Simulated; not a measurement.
Results of a calculation; reference values are marked as such.
Cm+, 95 electrons, occupied as [Rn] 5f7 7s2. Level of theory: Dirac Kohn-Sham, PBE, spin-unpolarised, spherical densities, point nucleus; open shells fill j = l - 1/2 first (a radial shooting solver on a logarithmic mesh with Libxc functionals).

X-ray form factor f0, the Fourier transform of the density (f0(0) = 95):

| sin(theta)/lambda (1/angstrom) | f0 (electrons) |
|---|---|
| 0.05 | 93.622 |
| 0.1 | 90.140 |
| 0.15 | 85.722 |
| 0.2 | 81.087 |
| 0.25 | 76.512 |
| 0.3 | 72.130 |
| 0.4 | 64.289 |
| 0.5 | 57.801 |
| 0.6 | 52.420 |
| 0.8 | 43.900 |
| 1 | 37.427 |
| 1.25 | 31.178 |
| 1.5 | 26.178 |
| 2 | 18.996 |

The run behind this took 0.25 s of wall time on one thread (processor not recorded).
